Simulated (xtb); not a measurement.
xtb input:

```bash
xtb mol.xyz --gfn 1 --opt tight --chrg 0 --uhf 2
```
mol.xyz:
```
2

W     -0.00000000    -0.00000000    -0.12789373
C      0.00000000     0.00000000     1.57735606
```

Problem. What final total energy does it print?

Solution. -4.05608 Eh (GFN1-xTB).
